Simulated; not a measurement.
The americium ion Am89+, 6 electrons, occupied as [He] 2s1 2p2 3p1 (not the ground configuration).

Method: Dirac Kohn-Sham, BP86, spin-unpolarised, spherical densities, point nucleus; open shells fill j = l - 1/2 first; computed with a radial shooting solver on a logarithmic mesh with Libxc functionals.

Energy parts (hartree):
part                       energy
total                 -14798.8244
kinetic                20808.1730
electron-nucleus      -35956.0374
Hartree                  476.1853
exchange-correlation    -127.1453

Orbitals (lengths in bohr, moments of r in powers of bohr; <r^-3> diverges for s and p1/2):
| orbital | occ. | eigenvalue (hartree) | <r^2> | <r> | <r^-3> | <1/r> |
|---|---|---|---|---|---|---|
| 1s1/2 | 2 | -5046.729 | 0.0002367 | 0.01295 | - | 131.0 |
| 2s1/2 | 1 | -1258.261 | 0.003284 | 0.05214 | - | 34.42 |
| 2p1/2 | 2 | -1241.566 | 0.002216 | 0.04180 | - | 34.17 |
| 2p3/2 | 0 | -1062.779 | 0.003246 | 0.05175 | 43340 | 24.51 |
| 3s1/2 | 0 | -527.6817 | 0.01815 | 0.1255 | - | 13.87 |
| 3p1/2 | 1 | -522.3465 | 0.01570 | 0.1157 | - | 13.78 |
| 3p3/2 | 0 | -470.3065 | 0.01970 | 0.1302 | 13930 | 10.97 |
| 3d3/2 | 0 | -466.0857 | 0.01372 | 0.1090 | 2722 | 10.90 |
| 3d5/2 | 0 | -453.8636 | 0.01478 | 0.1135 | 2030 | 10.33 |
| 4p1/2 | 0 | -283.3736 | 0.05705 | 0.2233 | - | 7.252 |
| 4p3/2 | 0 | -261.9471 | 0.06720 | 0.2428 | 5973 | 6.100 |
| 4f5/2 | 0 | -254.0504 | 0.04237 | 0.1949 | 307.9 | 5.805 |
| 4f7/2 | 0 | -251.6884 | 0.04358 | 0.1979 | 284.3 | 5.697 |

The highest occupied level is 3p1/2 at -14213.8 eV. The configuration is held as typed, so some empty levels lie below it. The density falls to 0.001 e/bohr^3 at r = 0.36 bohr.

Time and hardware: the run behind this needed 0.08 s on one thread of Arm Neoverse N1. The host was shared, so the time is rough.
